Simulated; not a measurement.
Bh3+, configuration [Rn] 5f14 6d3 7s1 (not the ground configuration).

All-electron calculation, Dirac Kohn-Sham, LDA (Slater exchange, Perdew-Wang correlation), spin-unpolarised, spherical densities, finite nucleus; open shells are shared between the two j in proportion to 2j + 1; Fermi nuclear charge, rms radius 5.97 fm (estimated from 0.836 A^(1/3) + 0.57 fm). Program: a radial shooting solver on a logarithmic mesh with Libxc functionals.

Energy parts (hartree):
| part | energy |
|---|---|
| total | -41770.6129 |
| kinetic | 56806.3374 |
| electron-nucleus | -112980.4313 |
| Hartree | 15022.9605 |
| exchange-correlation | -619.4795 |

Orbitals (lengths in bohr, moments of r in powers of bohr):
orbital  occ.  eigenvalue (hartree)      <r>  small-component weight
1s1/2       2             -6216.463  0.01071                1.83e-01
2s1/2       2             -1236.328  0.04397                4.46e-02
2p1/2       2             -1202.135  0.03456                4.51e-02
2p3/2       4             -894.1231  0.04706                3.52e-02
3s1/2       2             -327.5009   0.1158                1.56e-02
3p1/2       2             -310.9952   0.1075                1.57e-02
3p3/2       4             -237.3185   0.1298                1.27e-02
3d3/2       4             -211.2941   0.1109                1.26e-02
3d5/2       6             -197.9828   0.1171                1.20e-02
4s1/2       2             -91.62564   0.2488                6.00e-03
4p1/2       2             -83.68837   0.2447                5.92e-03
4p3/2       4             -63.08485   0.2862                4.78e-03
4d3/2       4             -50.62081   0.2782                4.56e-03
4d5/2       6             -47.13596   0.2895                4.31e-03
4f5/2       6             -30.71683   0.2696                3.97e-03
4f7/2       8             -29.71195   0.2750                3.86e-03
5s1/2       2             -23.32889   0.4970                2.21e-03
5p1/2       2             -19.87923   0.5075                2.10e-03
5p3/2       4             -14.18222   0.5919                1.64e-03
5d3/2       4              -9.14089   0.6344                1.41e-03
5d5/2       6              -8.31616   0.6614                1.31e-03
6s1/2       2              -4.70248    1.053                5.92e-04
6p1/2       2              -3.55707    1.140                5.03e-04
5f5/2       6              -2.53817   0.8192                8.60e-04
6p3/2       4              -2.51622    1.380                3.44e-04
5f7/2       8              -2.38707   0.8409                8.22e-04
6d3/2     1.2              -1.24826    1.820                1.90e-04
7s1/2       1              -1.19278    2.446                1.14e-04
6d5/2     1.8              -1.16574    1.918                1.70e-04

The highest occupied level is 6d5/2 at -31.721 eV. The electron density at the nucleus is 2.234e+07 e/bohr^3. The density falls to 0.001 e/bohr^3 at r = 3.81 bohr.

Time and hardware: the calculation behind this took 0.28 s on one thread (processor not recorded).
